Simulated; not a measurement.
Values are calculated unless marked as measured or tabulated.
Q: Ac4+, 85 electrons, occupied as [Hg] 6p5. Code: a radial shooting solver on a logarithmic mesh with Libxc functionals. Model: Dirac Kohn-Sham, BLYP, spin-unpolarised, spherical densities, finite nucleus; open shells are shared between the two j in proportion to 2j + 1; Fermi nuclear charge, rms radius 5.6697 fm. Some entries of the table are withheld. Estimate them.

orbital,occ.,eigenvalue (hartree),<1/r> (bohr^-1)
1s1/2,2,-3924.883,115.6
2s1/2,2,-724.9288,29.03
2p1/2,2,-698.9124,29.00
2p3/2,4,-579.4657,21.93
3s1/2,2,-181.7026,10.60
3p1/2,2,-169.7546,10.51
3p3/2,4,-142.4822,8.649
3d3/2,4,-123.1036,8.552
3d5/2,6,-117.4757,8.164
4s1/2,2,-46.09324,4.535
4p1/2,2,-40.74264,(1)
4p3/2,4,-33.75523,(2)
4d3/2,4,-25.10527,3.600
4d5/2,6,-23.80966,3.464
4f5/2,6,(3),3.181
4f7/2,8,(4),3.129
5s1/2,2,-10.88420,1.982
5p1/2,2,-8.86495,1.870
5p3/2,4,-7.29299,1.635
5d3/2,4,-4.33733,1.406
5d5/2,6,-4.10892,1.357
6s1/2,2,-2.70780,0.8430
6p1/2,1.66667,-2.12414,(5)
6p3/2,3.33333,-1.84699,(6)
5f5/2,0,-1.20344,0.8313
5f7/2,0,-1.18192,0.8150
7s1/2,0,-1.04994,0.3961

A: 
(1) 4p1/2 <1/r> (bohr^-1): 4.427
(2) 4p3/2 <1/r> (bohr^-1): 3.785
(3) 4f5/2 eigenvalue (hartree): -12.47344
(4) 4f7/2 eigenvalue (hartree): -12.14711
(5) 6p1/2 <1/r> (bohr^-1): 0.7529
(6) 6p3/2 <1/r> (bohr^-1): 0.6668

The calculation behind this took 0.23 s of wall time on one thread (processor not recorded).
